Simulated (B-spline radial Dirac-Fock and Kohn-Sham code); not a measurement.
# Radiative decay of the 2s hole in Pa⁵⁺

System: the Pa⁵⁺ ion, configuration [Xe] 4f14 5d10 6s2 6p6, inside a Watson sphere of charge -5 and radius 1.8 Å (a model of the Madelung potential; inside it an electron's potential energy is raised by 40.0 eV).

Method: one-electron (LDA, Dirac) transition rates at Dirac-Fock energies. Computed with a radial finite-basis atomic code.

```csv
line,multipole,energy (eV),width (meV),share (%)
L1-L2,E1,801.2,0.287,0.0123
L1-L3,E1,4383.6,120,5.17
Lβ4,E1,16102.4,806,34.6
Lβ3,E1,16932.7,724,31.1
L1-M4,E2,17503.1,36.5,1.57
L1-M5,E2,17670.2,54.4,2.34
Lγ2,E1,19884.5,216,9.29
Lγ3,E1,20101.7,221,9.50
L1-N4,E2,20362.2,6.01,0.258
L1-N5,E2,20402.2,9.65,0.414
L1-O2,E1,20867.0,52.5,2.26
Lγ4,E1,20917.4,54.8,2.35
L1-O4,E2,21016.4,1.10,0.0473
L1-O5,E2,21024.0,1.79,0.0771
L1-P2,E1,21095.9,11.1,0.478
L1-P3,E1,21106.3,11.7,0.501
```

The listed lines hold 100.0 % of the radiative rate. The radiative width is 2.33 eV in the length form and 2.35 eV in the velocity form; the two differ because the transition energies are not eigenvalue differences of the potential that gave the orbitals.
